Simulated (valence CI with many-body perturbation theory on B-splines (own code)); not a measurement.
**Rg²⁹⁺: E2, M1 decay**

Method: relativistic CI+MBPT: four valence electrons over a frozen Dirac-Fock core [Xe] 4f14 5d10, radial functions for each j: 8 s, 8 p, 9 d, 9 f, 6 g, 3 h, 2 i, with the one-electron correlation potential Σ1 (screened to all orders), the two-electron term Σ2, the three-electron term Σ3, Breit, model QED; selected single and double excitations, second order for the rest, scaled by the run's own slope (own B-spline code, finite nucleus).

No measured spectrum was set against this ion. As an estimate, large intervals hold to a few tenths of a per cent, small ones and those within an open d or f shell to about a per cent. Core correlation moves these levels by up to 21000 cm⁻¹, and in measured spectra 5 to 20 % of such shifts remained as error; rates that hang on mixing are uncertain with them. The start configuration was taken from a lighter ion of the sequence.

Lines 1 to 50 of 120 in falling wavelength, among levels below 151960 cm⁻¹, chosen from the decays that carry over 1 % of a level's rate. Wavelengths and rates use the calculated energies. Electric multipoles are in the length gauge, E1 and E2 with the static RPA response of the core. S is in atomic units (e²a₀⁴ for E2 and M2, e²a₀⁶ for E3), for M1 in squared Bohr magnetons. Weak lines are less certain than strong ones. Lines between different terms over intervals too small for the method are left out, as are lines whose strength nearly cancels. Where a level lies close to another of its J and parity, the split of strength between their lines is uncertain. The highest levels of a list are the least certain.

Levels are named by their leading jj configuration (3d3/2^4 stands for four electrons in 3d with j = 3/2), which in mixed levels can hold well under half, so a name can repeat and another be missing. Letters in brackets count levels of one name in rising energy.

```
λ vac (Å)                       Upper                       Lower  Type   A (s⁻¹)  S (a.u.)
    32220         (5f5/2^3 5f7/2) J=8         (5f5/2^3 5f7/2) J=7    M1  2.69e-01  5.68e+00
    21150         (5f5/2^3 5f7/2) J=7     (5f5/2^3 5f7/2) J=6 [a]    M1  1.80e+00  9.45e+00
    10210     (5f5/2^3 5f7/2) J=3 [a]     (5f5/2^3 5f7/2) J=4 [a]    M1  1.87e+01  5.17e+00
     8200            (5f5/2^3 6s) J=5            (5f5/2^3 6s) J=4    M1  5.17e+01  1.16e+01
     6568     (5f5/2^3 5f7/2) J=2 [b]     (5f5/2^3 5f7/2) J=1 [a]    M1  1.08e+01  5.68e-01
     5946     (5f5/2^3 5f7/2) J=2 [c]     (5f5/2^3 5f7/2) J=1 [b]    M1  8.61e+01  3.36e+00
     5437     (5f5/2^3 5f7/2) J=6 [a]     (5f5/2^3 5f7/2) J=5 [a]    M1  1.63e+02  1.27e+01
     5000               (5f5/2^4) J=2               (5f5/2^4) J=4    E2  8.47e-03  1.18e-01
     4827     (5f5/2^3 5f7/2) J=5 [b]     (5f5/2^3 5f7/2) J=6 [a]    M1  2.28e+01  1.05e+00
     4737   (5f5/2^2 5f7/2^2) J=8 [b]       (5f5/2^2 5f7/2^2) J=7    M1  8.15e+01  5.46e+00
     4318  (5f5/2^2 5f7/2 6s) J=7 [a]  (5f5/2^2 5f7/2 6s) J=6 [a]    M1  3.80e+02  1.70e+01
     4158     (5f5/2^3 5f7/2) J=4 [b]     (5f5/2^3 5f7/2) J=3 [b]    M1  1.69e+02  4.05e+00
     4137     (5f5/2^3 5f7/2) J=5 [c]     (5f5/2^3 5f7/2) J=4 [b]    M1  1.56e+02  4.50e+00
     3966     (5f5/2^3 5f7/2) J=4 [c]     (5f5/2^3 5f7/2) J=5 [b]    M1  5.99e+01  1.25e+00
     3782     (5f5/2^3 5f7/2) J=5 [b]     (5f5/2^3 5f7/2) J=4 [a]    M1  1.45e+02  3.20e+00
     3699     (5f5/2^3 5f7/2) J=4 [b]     (5f5/2^3 5f7/2) J=3 [a]    M1  4.33e+01  7.31e-01
     3673  (5f5/2^2 5f7/2 6s) J=6 [b]  (5f5/2^2 5f7/2 6s) J=5 [a]    M1  9.28e+01  2.22e+00
     3244     (5f5/2^3 5f7/2) J=6 [b]     (5f5/2^3 5f7/2) J=5 [b]    M1  4.47e+01  7.35e-01
     2829  (5f5/2^2 5f7/2 6s) J=2 [a]        (5f5/2^3 6s) J=2 [b]    M1  2.19e+02  9.21e-01
     2715     (5f5/2^3 5f7/2) J=4 [b]     (5f5/2^3 5f7/2) J=4 [a]    M1  4.55e+01  3.04e-01
     2650       (5f5/2^2 5f7/2^2) J=0     (5f5/2^3 5f7/2) J=1 [b]    M1  2.36e+02  1.63e-01
     2573     (5f5/2^3 5f7/2) J=4 [c]     (5f5/2^3 5f7/2) J=3 [b]    M1  7.63e+02  4.34e+00
     2557     (5f5/2^3 5f7/2) J=5 [b]     (5f5/2^3 5f7/2) J=5 [a]    M1  1.03e+02  7.01e-01
     2390               (5f5/2^4) J=0               (5f5/2^4) J=2    E2  1.56e+00  1.08e-01
     2335   (5f5/2^2 5f7/2^2) J=5 [a]     (5f5/2^3 5f7/2) J=5 [b]    M1  9.49e+02  4.93e+00
     2299     (5f5/2^3 5f7/2) J=2 [c]     (5f5/2^3 5f7/2) J=2 [b]    M1  4.51e+02  1.02e+00
     2287   (5f5/2^2 5f7/2^2) J=4 [b]     (5f5/2^3 5f7/2) J=4 [b]    M1  3.00e+02  1.20e+00
     2260     (5f5/2^3 5f7/2) J=3 [c]     (5f5/2^3 5f7/2) J=2 [b]    M1  6.76e+01  2.02e-01
     2251   (5f5/2^2 5f7/2^2) J=6 [a]     (5f5/2^3 5f7/2) J=6 [a]    M1  6.88e+02  3.78e+00
     2226  (5f5/2^2 5f7/2 6s) J=4 [c]            (5f5/2^3 6s) J=3    M1  2.68e+03  9.87e+00
     2185     (5f5/2^3 5f7/2) J=1 [a]               (5f5/2^4) J=2    M1  2.05e+03  2.38e+00
     2182     (5f5/2^3 5f7/2) J=1 [b]               (5f5/2^4) J=0    M1  2.64e+03  3.05e+00
     2166  (5f5/2^2 5f7/2 6s) J=2 [a]        (5f5/2^3 6s) J=2 [a]    M1  5.82e+02  1.10e+00
     2136     (5f5/2^3 5f7/2) J=6 [b]         (5f5/2^3 5f7/2) J=7    M1  6.10e+01  2.86e-01
     2125  (5f5/2^2 5f7/2 6s) J=3 [a]        (5f5/2^3 6s) J=2 [a]    M1  1.29e+03  3.20e+00
     2037     (5f5/2^3 5f7/2) J=2 [c]     (5f5/2^3 5f7/2) J=3 [b]    M1  6.39e+01  1.00e-01
     2023       (5f5/2^2 5f7/2^2) J=7         (5f5/2^3 5f7/2) J=7    M1  1.79e+03  8.23e+00
     2020     (5f5/2^3 5f7/2) J=4 [b]     (5f5/2^3 5f7/2) J=5 [a]    M1  3.46e+01  9.53e-02
     2006     (5f5/2^3 5f7/2) J=3 [c]     (5f5/2^3 5f7/2) J=3 [b]    M1  2.65e+02  5.56e-01
     2002     (5f5/2^3 5f7/2) J=5 [a]               (5f5/2^4) J=4    M1  4.84e+03  1.58e+01
     1995  (5f5/2^2 5f7/2 6s) J=6 [a]            (5f5/2^3 6s) J=5    M1  4.82e+03  1.85e+01
     1971          (5f5/2^2 6s^2) J=4     (5f5/2^3 5f7/2) J=3 [a]    M1  4.46e+02  1.14e+00
     1954     (5f5/2^3 5f7/2) J=2 [c]     (5f5/2^3 5f7/2) J=2 [a]    M1  2.23e+02  3.08e-01
     1951  (5f5/2^2 5f7/2 6s) J=2 [a]            (5f5/2^3 6s) J=1    M1  1.57e+03  2.16e+00
     1940     (5f5/2^3 5f7/2) J=6 [b]     (5f5/2^3 5f7/2) J=6 [a]    M1  1.66e+02  5.86e-01
     1936     (5f5/2^3 5f7/2) J=4 [c]     (5f5/2^3 5f7/2) J=4 [a]    M1  2.45e+02  5.92e-01
     1930   (5f5/2^2 5f7/2^2) J=8 [a]         (5f5/2^3 5f7/2) J=8    M1  2.87e+03  1.30e+01
     1925     (5f5/2^3 5f7/2) J=3 [c]     (5f5/2^3 5f7/2) J=2 [a]    M1  4.89e+02  9.05e-01
     1921     (5f5/2^3 5f7/2) J=2 [c]     (5f5/2^3 5f7/2) J=3 [a]    M1  1.78e+02  2.34e-01
     1908     (5f5/2^3 5f7/2) J=3 [a]               (5f5/2^4) J=2    M1  4.00e+02  7.21e-01
```

Cost: the run behind this took 7.8 min (wall time) on one thread of Intel Xeon at 2.3 GHz. The host was shared, so the time is rough.
